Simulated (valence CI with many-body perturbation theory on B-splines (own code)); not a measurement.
# Forbidden lines of Fl33+

Calculated by valence CI with perturbative core correlation (CI+MBPT): three valence electrons over a frozen Dirac-Fock core [Xe] 4f14 5d10, a basis of 8 s, 8 p, 9 d, 9 f, 6 g, 3 h, 2 i functions for each j, with the one-electron correlation potential Σ1, the two-electron term Σ2, the three-electron term Σ3, Breit, model QED; selected CI, second order for the rest, scaled by the run's own slope (own B-spline code, finite nucleus).

The last digits are not significant, and no measured levels were compared; by estimate large intervals hold to a few tenths of a per cent, small ones and those within an open d or f shell to about a per cent. The start configuration was taken from a lighter ion of the sequence.

Lines 1 to 50 of 120 in falling wavelength, among levels below 369720 cm⁻¹, chosen from the decays that carry over 1 % of a level's rate. Wavelengths and rates use the calculated energies. Electric multipoles are in the length gauge, E1 and E2 with the static RPA response of the core. Weak lines are less certain than strong ones. Lines between different terms over intervals too small for the method are left out, as are lines whose strength nearly cancels. Where a level lies close to another of its J and parity, the split of strength between their lines is uncertain.

Levels are named by their leading jj configuration (3d3/2^4 stands for four electrons in 3d with j = 3/2), which in mixed levels can hold well under half, so a name can repeat and another be missing. Letters in brackets count levels of one name in rising energy.

```
λ vac (nm)                        Upper                       Lower  Type   A (s⁻¹)  Branch %
      1031    (5f5/2^2 5f7/2) J=9/2 [b]  (5f5/2^2 5f7/2) J=11/2 [b]    M1  6.21e+00       1.5
     818.9    (5f5/2^2 5f7/2) J=7/2 [a]   (5f5/2^2 5f7/2) J=9/2 [a]    M1  2.58e+01       1.3
     702.5       (5f5/2^2 5f7/2) J=15/2      (5f5/2^2 5f7/2) J=13/2    M1  2.40e+01     100.0
     534.9              (5f5/2^3) J=5/2             (5f5/2^3) J=3/2    M1  4.18e+00      86.4
     479.9    (5f5/2^2 5f7/2) J=9/2 [b]   (5f5/2^2 5f7/2) J=7/2 [b]    M1  1.17e+02      28.2
     443.3        (5f5/2^2 5f7/2) J=1/2   (5f5/2^2 5f7/2) J=3/2 [a]    M1  7.86e+01       1.4
     439.9    (5f5/2^2 5f7/2) J=3/2 [b]   (5f5/2^2 5f7/2) J=3/2 [a]    M1  9.61e+01       3.7
     428.1    (5f5/2^2 5f7/2) J=3/2 [b]   (5f5/2^2 5f7/2) J=5/2 [a]    M1  3.42e+01       1.3
     406.9   (5f5/2^2 5f7/2) J=11/2 [b]      (5f5/2^2 5f7/2) J=13/2    M1  2.28e+01       4.7
     386.1   (5f5/2 5f7/2^2) J=11/2 [b]   (5f5/2 5f7/2^2) J=9/2 [a]    M1  8.68e+01       1.2
     383.9       (5f5/2^2 5f7/2) J=13/2  (5f5/2^2 5f7/2) J=11/2 [a]    M1  2.69e+02      99.4
     346.8       (5f5/2 5f7/2^2) J=17/2      (5f5/2 5f7/2^2) J=15/2    M1  1.27e+02       2.6
     283.7   (5f5/2^2 5f7/2) J=11/2 [b]   (5f5/2^2 5f7/2) J=9/2 [a]    M1  7.40e+01      15.1
     239.4    (5f5/2 5f7/2^2) J=7/2 [b]   (5f5/2 5f7/2^2) J=7/2 [a]    M1  1.14e+02       1.2
     229.2   (5f5/2 5f7/2^2) J=13/2 [b]  (5f5/2 5f7/2^2) J=13/2 [a]    M1  1.10e+02       2.1
     222.5    (5f5/2^2 5f7/2) J=9/2 [b]   (5f5/2^2 5f7/2) J=9/2 [a]    M1  1.29e+02      31.1
     215.0              (5f5/2^3) J=5/2             (5f5/2^3) J=9/2    E2  6.48e-01      13.4
     207.0    (5f5/2 5f7/2^2) J=7/2 [b]   (5f5/2^2 5f7/2) J=7/2 [c]    M1  1.14e+03      11.7
     198.5    (5f5/2 5f7/2^2) J=9/2 [c]   (5f5/2 5f7/2^2) J=7/2 [a]    M1  9.01e+01       1.2
     197.5   (5f5/2^2 5f7/2) J=11/2 [b]  (5f5/2^2 5f7/2) J=11/2 [a]    M1  6.61e+01      13.5
     194.3    (5f5/2^2 5f7/2) J=5/2 [a]             (5f5/2^3) J=5/2    M1  4.90e+02       7.9
     192.2    (5f5/2^2 5f7/2) J=7/2 [c]   (5f5/2^2 5f7/2) J=5/2 [b]    M1  6.61e+02      11.2
     192.0    (5f5/2^2 5f7/2) J=3/2 [a]             (5f5/2^3) J=5/2    M1  2.86e+02       5.0
     185.2    (5f5/2^2 5f7/2) J=7/2 [a]             (5f5/2^3) J=5/2    M1  1.89e+02       9.8
     182.0   (5f5/2 5f7/2^2) J=11/2 [a]  (5f5/2^2 5f7/2) J=11/2 [b]    M1  4.41e+02       4.8
     176.9    (5f5/2 5f7/2^2) J=9/2 [c]   (5f5/2 5f7/2^2) J=9/2 [a]    M1  1.84e+02       2.4
     175.7    (5f5/2 5f7/2^2) J=9/2 [c]   (5f5/2^2 5f7/2) J=7/2 [c]    M1  5.74e+02       7.6
     171.5    (5f5/2 5f7/2^2) J=9/2 [b]   (5f5/2^2 5f7/2) J=9/2 [b]    M1  2.11e+03      16.1
     170.8    (5f5/2 5f7/2^2) J=7/2 [a]   (5f5/2^2 5f7/2) J=5/2 [b]    M1  4.99e+02       4.7
     168.2    (5f5/2 5f7/2^2) J=7/2 [c]   (5f5/2 5f7/2^2) J=7/2 [a]    M1  8.53e+02       2.7
     167.7   (5f5/2 5f7/2^2) J=13/2 [a]      (5f5/2^2 5f7/2) J=13/2    M1  1.53e+03       8.2
     166.7    (5f5/2 5f7/2^2) J=3/2 [a]   (5f5/2^2 5f7/2) J=3/2 [b]    M1  2.25e+02       1.5
     165.8    (5f5/2^2 5f7/2) J=9/2 [b]  (5f5/2^2 5f7/2) J=11/2 [a]    M1  1.92e+01       4.6
     164.9    (5f5/2 5f7/2^2) J=3/2 [a]   (5f5/2^2 5f7/2) J=5/2 [b]    M1  8.28e+02       5.6
     164.0    (5f5/2 5f7/2^2) J=5/2 [c]   (5f5/2 5f7/2^2) J=3/2 [b]    M1  1.72e+03      12.6
     155.2       (5f5/2 5f7/2^2) J=15/2      (5f5/2^2 5f7/2) J=15/2    M1  3.64e+03      43.3
     152.1   (5f5/2 5f7/2^2) J=11/2 [b]   (5f5/2^2 5f7/2) J=9/2 [b]    M1  1.55e+03      20.6
     151.8    (5f5/2^2 5f7/2) J=7/2 [b]             (5f5/2^3) J=5/2    M1  7.13e+03      97.8
     151.5    (5f5/2 5f7/2^2) J=7/2 [c]   (5f5/2^2 5f7/2) J=7/2 [c]    M1  6.46e+02       2.1
     149.7    (5f5/2 5f7/2^2) J=7/2 [a]   (5f5/2^2 5f7/2) J=7/2 [b]    M1  1.24e+03      11.6
     144.1    (5f5/2 5f7/2^2) J=5/2 [a]   (5f5/2^2 5f7/2) J=3/2 [b]    M1  9.86e+02      10.4
     142.5    (5f5/2^2 5f7/2) J=5/2 [a]             (5f5/2^3) J=3/2    M1  5.70e+03      92.1
     141.3    (5f5/2^2 5f7/2) J=3/2 [a]             (5f5/2^3) J=3/2    M1  5.42e+03      95.0
     138.9              (5f7/2^3) J=9/2   (5f5/2 5f7/2^2) J=9/2 [b]    M1  1.27e+03       6.3
     138.5    (5f5/2^2 5f7/2) J=7/2 [c]   (5f5/2^2 5f7/2) J=7/2 [a]    M1  8.18e+02      13.9
     138.0  (5f5/2 5f7/2 6s) J=11/2 [a]          (5f5/2^2 6s) J=9/2    M1  9.44e+03       5.3
     137.8    (5f5/2 5f7/2^2) J=9/2 [a]   (5f5/2^2 5f7/2) J=7/2 [a]    M1  3.56e+03      22.5
     137.1   (5f5/2^2 5f7/2) J=11/2 [a]             (5f5/2^3) J=9/2    M1  1.16e+04     100.0
     136.0             (5f7/2^3) J=15/2      (5f5/2 5f7/2^2) J=15/2    M1  5.05e+03      26.1
     134.8    (5f5/2^2 5f7/2) J=5/2 [b]             (5f5/2^3) J=5/2    M1  4.08e+03      56.4
```

Time and hardware: the run behind this needed 2.9 min of wall time on one thread of Intel Xeon at 2.3 GHz. The host was shared with other jobs.
